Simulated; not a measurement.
Input (SVWN5/def2-TZVPD):

Input:
```yaml
crystal:
  periodic: [false, false, false]
  atoms:
    - {symbol: Hg, position_ang: [0.79381529, -0.41421953, -0.64158118]}
    - {symbol: Br, position_ang: [-1.06307004, 1.64674589, -0.21714063]}
    - {symbol: Br, position_ang: [-0.75136491, -0.69995839, 1.68361190]}
basis:
  gaussian:
    orbitals: def2-TZVPD
hamiltonian:
  xc: {name: SVWN5}
magnetization: {spin_polarized: true, initial_magnetization: 2}
output: {forces: true}
```

End of the output:

```
mean field evaluation 2: about -144058.5874 eV, gradient 4.3e1 eV
mean field evaluation 4: about -144070.4872 eV, gradient 2.6e0 eV
mean field evaluation 8: about -144070.5058 eV, gradient 6.6e-2 eV
mean field evaluation 16: about -144070.5058 eV, gradient 2.2e-5 eV
mean field evaluation 32: about -144068.8872 eV, gradient 6.9e-2 eV
mean field evaluation 64: about -144068.9859 eV, gradient 1.3e0 eV
mean field evaluation 96: about -144068.9751 eV, gradient 3.9e-2 eV
mean field -144070.50578267 eV, -5294.4934330167 hartree, gradient 2.3e-5 eV, S^2 2.001839; 12 other end points of the search recorded, 0 dependent functions left out
the calculation of the forces begins
reference -144070.50583910 eV, -5294.4934350907 hartree; 46, 44 occupied and 114, 116 virtual orbitals, 1230 factors
Total energy: -144070.50583910 eV, -5294.4934350907 hartree
Atom 0 at     0.793815    -0.414220    -0.641581 Å, force    -0.439879     0.229532     0.355521 eV/Å
Atom 1 at    -1.063070     1.646746    -0.217141 Å, force     0.263650    -0.443850     0.088787 eV/Å
Atom 2 at    -0.751365    -0.699958     1.683612 Å, force     0.176228     0.214318    -0.444308 eV/Å
Dipole moment:     0.339526    -0.177168    -0.274413 e Å
```
